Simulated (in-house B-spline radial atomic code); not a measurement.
Configurations of Fm⁺, with energies counted from [Rn] 5f12 7s1. Method: Dirac-Hartree-Fock, average of configuration, Fermi nucleus of rms radius 5.88517 fm. Calculated with a radial B-spline atomic code at the basis-set limit. Energies include first-order Breit, QED and recoil terms.

Occupations are held fixed; configurations that lie above the ionisation limit could autoionise.

| configuration | E - E(ref) (eV) | highest orbital | its <r> (bohr) |
| --- | --- | --- | --- |
| [Rn] 5f11 7s2 | 2.5485 | 7s1/2 | 3.456 |
| [Rn] 5f12 10p1 | 9.8688 | 10p3/2 | 24.61 |
| [Rn] 5f11 7s1 10d1 | 13.856 | 10d5/2 | 30.94 |
| [Rn] 5f11 7s1 11g1 | 14.675 | 11g7/2 | 85.66 |
| [Xe] 4f14 5d9 5f12 6s2 6p6 7s1 7p1 | 148.2 | 7p3/2 | 4.792 |
| [Xe] 4f14 5d9 5f12 6s2 6p6 6g1 7s1 | 155.38 | 6g7/2 | 21.96 |

(1) Order these further configurations by energy, lowest first.
A. [Rn] 5f11 7s1 7p1
B. [Rn] 5f12 9d1
C. [Xe] 4f14 5d10 5f12 6s2 6p5 7s1 9d1
D. [Rn] 5f12 11d1
E. [Rn] 5f11 7s1 11d1

(2) How far above the reference does [Rn] 5f12 5g1 lie?

(3) How far above the reference does [Xe] 4f14 5d9 5f12 6s2 6p6 7s1 11p1 lie?

Results:

(1) A (6.458 eV), B (9.8229 eV), D (10.601 eV), E (14.171 eV), C (36.38 eV).

(2) 9.3534 eV; its least bound orbital is 5g7/2 with <r> = 13.75 bohr.

(3) 155.66 eV; its least bound orbital is 11p3/2 with <r> = 33.22 bohr.

Run times: 14 timed runs behind this took 2.1 to 10 s of wall time each (median 4.6 s), on one thread (processor not recorded).
